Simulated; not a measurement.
Problem. The mean radii <r> (bohr) of the occupied orbitals of an atom or ion are listed with their occupations. All-electron calculation, scalar-relativistic Kohn-Sham, PBE, spin-polarised, spherical densities, finite nucleus; Fermi nuclear charge, rms radius of each element as measured or else 0.836 A^(1/3) + 0.57 fm. Program: a radial shooting solver on a logarithmic mesh with Libxc functionals.

| orbital | occ. | <r> |
|---|---|---|
| 1s | 2 | 0.01156 |

Name the element and its charge. Open shells, if any, are filled with parallel spins first.

Solution. Z = 102, nobelium, charge +100: No100+ in [He]. The 1s radius gives Z: for a bare nucleus <r> = (2 gamma + 1)/(2Z) with gamma = sqrt(1 - (Z/c)^2), 0.01145 bohr for Z = 102, and screening makes it slightly larger (0.01156 here). The occupations add up to 2, and the charge is Z minus that.

The run behind this took 0.04 s of wall time on one thread (processor not recorded).
